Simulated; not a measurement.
Results of a calculation; reference values are marked as such.
The radon ion Rn63+, 23 electrons, occupied as [Ar] 3d4 4f1 (not the ground configuration). Code: a radial shooting solver on a logarithmic mesh with Libxc functionals. Model: scalar-relativistic Kohn-Sham, SCAN, spin-unpolarised, spherical densities, finite nucleus; meta-GGA in the generalised Kohn-Sham scheme; Fermi nuclear charge, rms radius 5.6915 fm.

Unscreened Slater integrals over Kohn-Sham orbitals (eV).

F0(4f,4f): 92.375
F2(4f,4f): 50.946
F4(4f,4f): 33.812
F6(4f,4f): 24.935
F0(4f,3d): 111.31
F2(4f,3d): 42.937
F4(4f,3d): 24.495
G1(4f,3d): 42.211
G3(4f,3d): 25.404
G5(4f,3d): 17.745
F0(4f,3p): 109.36
F2(4f,3p): 47.802
G2(4f,3p): 38.831
G4(4f,3p): 26.181
F0(4f,3s): 109.64
G3(4f,3s): 31.090
F0(3d,3d): 175.33
F2(3d,3d): 90.622
F4(3d,3d): 58.623
F0(3d,3p): 162.97
F2(3d,3p): 78.195
G1(3d,3p): 83.188
G3(3d,3p): 55.808
F0(3d,3s): 163.37
G2(3d,3s): 66.550
F0(3p,3p): 155.96
F2(3p,3p): 77.789
F0(3p,3s): 155.99
G1(3p,3s): 101.63
F0(3s,3s): 156.38

Derived for the open shells (J is the average intra-shell exchange parameter used in DFT+U). 3d: Racah B = F2/49 - 5 F4/441 = 1.185 eV, C = 35 F4/441 = 4.653 eV, C/B = 3.93, F4/F2 = 0.647, J = (F2 + F4)/14 = 10.66 eV. 4f: F4/F2 = 0.664, F6/F2 = 0.489, J = (286 F2 + 195 F4 + 250 F6)/6435 = 4.258 eV.

Time and hardware: the calculation behind this took 0.07 s on one thread (processor not recorded).
